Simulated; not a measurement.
`O[Si]1(S)CO1` → `O=C(S)O[SiH3]`  (isomerisation)

Gas-phase electronic energies from the program, PBE0-D4/def2-TZVP geometries. CBS: MP2 limit from def2 TZ/QZ plus the TZ coupled-cluster correction, frozen cores. DFT in def2-TZVPP. B3LYP here is the variant with VWN-RPA as its local correlation; programs differ in this. One conformer a species, not always the lowest.

```json
{"level": "PBE-D4", "ΔE (kJ/mol)": "76.3", "difference from CCSD(T)/CBS": "-19.8"}
{"level": "r2SCAN-D4", "ΔE (kJ/mol)": "83.6", "difference from CCSD(T)/CBS": "-12.5"}
{"level": "B3LYP-D4", "ΔE (kJ/mol)": "71.2", "difference from CCSD(T)/CBS": "-24.9"}
{"level": "ωB97X-V", "ΔE (kJ/mol)": "80.3", "difference from CCSD(T)/CBS": "-15.8"}
{"level": "B2PLYP", "ΔE (kJ/mol)": "77.9", "difference from CCSD(T)/CBS": "-18.2"}
{"level": "PBE0", "ΔE (kJ/mol)": "85.4", "difference from CCSD(T)/CBS": "-10.7"}
{"level": "B3LYP", "ΔE (kJ/mol)": "69.8", "difference from CCSD(T)/CBS": "-26.3"}
{"level": "HF/def2-TZVPP", "ΔE (kJ/mol)": "55.3", "difference from CCSD(T)/CBS": "-40.8"}
{"level": "MP2/def2-TZVPP", "ΔE (kJ/mol)": "96.7", "difference from CCSD(T)/CBS": "0.6"}
{"level": "SCS-MP2/def2-TZVPP", "ΔE (kJ/mol)": "85.5", "difference from CCSD(T)/CBS": "-10.6"}
{"level": "CCSD/def2-TZVPP", "ΔE (kJ/mol)": "87.3", "difference from CCSD(T)/CBS": "-8.8"}
{"level": "CCSD(T)/def2-TZVPP", "ΔE (kJ/mol)": "85.4", "difference from CCSD(T)/CBS": "-10.7"}
{"level": "SCS-MP2/def2-QZVPP", "ΔE (kJ/mol)": "92.4", "difference from CCSD(T)/CBS": "-3.7"}
{"level": "HF/CBS(def2)", "ΔE (kJ/mol)": "56.9", "difference from CCSD(T)/CBS": "-39.2"}
{"level": "MP2/CBS(def2)", "ΔE (kJ/mol)": "107.4", "difference from CCSD(T)/CBS": "11.3"}
{"level": "CCSD/CBS(def2)", "ΔE (kJ/mol)": "98.0", "difference from CCSD(T)/CBS": "1.9"}
{"level": "CCSD(T)/CBS", "ΔE (kJ/mol)": "96.1", "difference from CCSD(T)/CBS": "0"}
```

Largest T1 diagnostic among the species: 0.015.

From PBE to PBE0 (25 % exact exchange), in def2-TZVPP and without D4, ΔE moves by +10.0 kJ/mol. In def2-TZVPP, CCSD(T) changes the Hartree–Fock value by +30.1 kJ/mol (the triples alone add −1.9 kJ/mol) and MP2 changes it by +41.4 kJ/mol.

CCSD(T)/CBS has its own doubt, a few kJ/mol and more with outer-core shells, so smaller differences from it don't rank the levels.

Wall times of runs on species here (9 atoms): PBE-D4/def2-TZVPP single point (2 runs), 1.9 to 2.4 s each; r2SCAN-D4/def2-TZVPP single point (2 runs), 3.9 to 4.1 s each; B3LYP-D4/def2-TZVPP single point (2 runs), 3.5 to 5.5 s each; MP2/def2-QZVPP single point (2 runs), 14 to 29 s each; PBE0-D4/def2-TZVP relaxation (2 runs), 23 to 48 s each; CCSD(T)/def2-TZVPP single point (2 runs), 89 s to 1.9 min each. They ran on 4 threads of AMD EPYC 7R43 or Arm Neoverse V2. The hosts were shared, so the times are rough. The program was a development build.
